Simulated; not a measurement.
Reactions of `C[S][GeH]([CH3])[Cl]`.

Gas-phase electronic energies from the program, PBE0-D4/def2-TZVP geometries. CCSD(T)/CBS is the MP2 limit (def2-TZVPP, def2-QZVPP) plus CCSD(T) − MP2 in def2-TZVPP, frozen cores. This one scheme is used for every species, atoms too. DFT in def2-TZVPP. Open shells (•) are unrestricted, without spin–orbit coupling. Spin–orbit coupling would lower the free atoms: a little for C, Cl, S; clearly for Ge. Elements past krypton have def2 core potentials. For Ge, I, Se outer-core shells are correlated without core-valence functions, so the limit isn't a true one: a few kJ/mol of doubt a bond, and 10 to 20 or more in all where bonds break to atoms. Scalar relativity is left out up to krypton. Each species was taken in one conformer, which may not be the lowest.

```tsv
reaction	revPBE-D4 (kJ/mol)	B2PLYP (kJ/mol)	LDA (SPW92) (kJ/mol)
`C[S][GeH]([CH3])[Cl]` + H₂S → `[CH3][GeH]([SH])[Cl]` + CH₃SH	-4	-7	-6
`C[S][GeH]([CH3])[Cl]` + H₂Se → `[CH3][GeH]([Cl])[SeH]` + CH₃SH	-14	-18	-15
`C[S][GeH]([CH3])[Cl]` + `OBF` → `COBF` + `[CH3][GeH]([SH])[Cl]`	38	31	30
`C[S][GeH]([CH3])[Cl]` → 2 C• + Cl• + Ge• + 7 H• + S•	4076	4052	4662
`C[S][GeH]([CH3])[Cl]` + `C=C(O)C=N` → `C=C(C=N)OC` + `[CH3][GeH]([SH])[Cl]`	68	59	74
`C[S][GeH]([CH3])[Cl]` → `[CH2]` (triplet) + `[CH3][GeH]([SH])[Cl]`	414	407	486
`C[S][GeH]([CH3])[Cl]` → `[CH3][Ge][Cl]` + CH₃SH	141	142	172
`C[S][GeH]([CH3])[Cl]` + HI → `[CH3][GeH]([Cl])[I]` + CH₃SH	-36	-43	-36
`C[S][GeH]([CH3])[Cl]` → `CSC` + `[Cl][GeH]`	185	191	219
`C[S][GeH]([CH3])[Cl]` + H₂ → `C[S][GeH2][Cl]` + CH₄	-30	-40	-37
```

**Question.** Give the CCSD(T)/CBS values in the same order. (Best estimate.)

**Answer.** The program gave: -4, -16, 38, 4120, 61, 418, 154, -42, 205, -31 kJ/mol.

Largest T1 diagnostic: 0.013, for `C=C(O)C=N`.

Wall-clock times of runs on species here (2 to 13 atoms): revPBE-D4/def2-TZVPP single point (19 runs), 0.1 to 4.8 s each on 2 to 4 threads, plus one NVIDIA H100 GPU for one of the runs; PBE0-D4/def2-TZVP vibrational analysis (19 runs), 0.15 s to 3.8 min each on 2 to 4 threads, plus one NVIDIA H100 GPU for 2 of the runs. They ran on various AMD EPYC, Arm Neoverse and Intel Xeon processors (where recorded). Some hosts and some GPUs were shared, so the times are rough. The program was a development build.
